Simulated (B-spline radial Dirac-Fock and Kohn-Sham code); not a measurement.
## Pu⁴⁺: L2-M45M45 lines in intermediate coupling

System: the Pu⁴⁺ ion, configuration [Rn] 5f4.

Method: Dirac-Fock ΔSCF + Breit + QED. Computed with a radial finite-basis atomic code. The two-hole levels come from diagonalising the Coulomb interaction among the jj configurations; intensities are independent-particle Coulomb rates. Kinetic energies are from the vacuum level. Correlation energy is missing from these numbers. Open outer shells are spectators and are not coupled to the holes.

```
kinetic energy (eV)  J  leading jj holes (weight)  leading LS term (weight)
            14131.5  0                M4M4 (1.00)                ³P0 (0.55)
            14162.7  2                M4M4 (1.00)                ³F2 (0.64)
            14346.1  4                M4M5 (1.00)                ¹G4 (0.83)
            14347.2  1                M4M5 (1.00)                ³P1 (1.00)
            14353.2  2                M4M5 (1.00)                ³P2 (0.51)
            14365.9  3                M4M5 (1.00)                ³F3 (1.00)
            14520.5  0                M5M5 (1.00)                ¹S0 (0.55)
            14547.1  2                M5M5 (1.00)                ¹D2 (0.49)
            14558.2  4                M5M5 (1.00)                ³F4 (0.83)
```

The intensity is shared as follows: 14346.1 eV 67.5 %, 14162.7 eV 17.6 %, 14365.9 eV 8.3 %, 14131.5 eV 1.8 %, 14547.1 eV 1.6 %, 14353.2 eV 1.3 %, 14347.2 eV 1.0 %, 14558.2 eV 0.6 %, 14520.5 eV 0.2 %.

The strongest line, by its leading LS label ¹G4, lies at 14346.1 eV. The mean weight of the leading component is 1.00 in jj and 0.71 in LS coupling, so jj labels describe these levels better.
